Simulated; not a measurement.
Reactions of `C[CH2][Sn][NH2]`.

Gas-phase electronic energies from the program, PBE0-D4/def2-TZVP geometries. CCSD(T)/CBS adds triple-zeta CCSD(T) − MP2 to the extrapolated MP2 energy (def2 sets, frozen cores). This one scheme is used for every species. Functionals use def2-TZVPP. B3LYP here is the variant with VWN-RPA as its local correlation; programs differ in this. Elements past krypton have def2 core potentials. For Br, Ge, Sn outer-core shells are correlated without core-valence functions, which leaves a few kJ/mol of doubt a bond. Scalar relativity is left out up to krypton. One conformer a species, not always the lowest. Close contacts that the SMILES don't draw, and that count in the energies: Br···B 2.28 Å in `BC(F)Br`.

```json
{"reaction": "`C[CH2][Sn][NH2]` + H₂S → `[NH2][Sn][SH]` + `CC`", "B3LYP-D4 (kJ/mol)": "-146", "PBE0-D4 (kJ/mol)": "-145", "PBE-D4 (kJ/mol)": "-144", "ωB97X-V (kJ/mol)": "-141", "CCSD(T)/CBS(def2) (kJ/mol)": "-139"}
{"reaction": "`C[CH2][Sn][NH2]` + `BC(F)Br` → `[NH2][Sn][Br]` + `BC(F)CC`", "B3LYP-D4 (kJ/mol)": "-190", "PBE0-D4 (kJ/mol)": "-182", "PBE-D4 (kJ/mol)": "-166", "ωB97X-V (kJ/mol)": "-196", "CCSD(T)/CBS(def2) (kJ/mol)": "-187"}
{"reaction": "`C[CH2][Sn][NH2]` + `C=CF` → `[NH2][Sn][F]` + `C=CCC`", "B3LYP-D4 (kJ/mol)": "-187", "PBE0-D4 (kJ/mol)": "-182", "PBE-D4 (kJ/mol)": "-180", "ωB97X-V (kJ/mol)": "-190", "CCSD(T)/CBS(def2) (kJ/mol)": "-191"}
{"reaction": "`C[CH2][Sn][NH2]` + NH₃ → `[NH2][Sn][NH2]` + `CC`", "B3LYP-D4 (kJ/mol)": "-72", "PBE0-D4 (kJ/mol)": "-68", "PBE-D4 (kJ/mol)": "-67", "ωB97X-V (kJ/mol)": "-74", "CCSD(T)/CBS(def2) (kJ/mol)": "-68"}
{"reaction": "`C[CH2][Sn][NH2]` + CH₃SH → `C[S][Sn][NH2]` + `CC`", "B3LYP-D4 (kJ/mol)": "-139", "PBE0-D4 (kJ/mol)": "-137", "PBE-D4 (kJ/mol)": "-137", "ωB97X-V (kJ/mol)": "-131", "CCSD(T)/CBS(def2) (kJ/mol)": "-132"}
{"reaction": "`C[CH2][Sn][NH2]` + `C[S][Ge][Cl]` → `C[S][Sn][NH2]` + `C[CH2][Ge][Cl]`", "B3LYP-D4 (kJ/mol)": "-4", "PBE0-D4 (kJ/mol)": "-4", "PBE-D4 (kJ/mol)": "1", "ωB97X-V (kJ/mol)": "-9", "CCSD(T)/CBS(def2) (kJ/mol)": "-8"}
```

Largest T1 diagnostic: 0.017, for `[NH2][Sn][F]`.

Wall times of runs on species here (3 to 13 atoms): PBE-D4/def2-TZVPP single point (16 runs), 0.2 to 2.9 s each; B3LYP-D4/def2-TZVPP single point (16 runs), 0.25 to 5.5 s each; PBE0-D4/def2-TZVP relaxation (16 runs), 0.6 to 68 s each; PBE0-D4/def2-TZVP vibrational analysis (15 runs), 2.9 s to 2.4 min each. They ran on 2 to 4 threads of various AMD EPYC, Arm Neoverse and Intel Xeon processors (where recorded). Some hosts were shared, so the times are rough. The program was a development build.
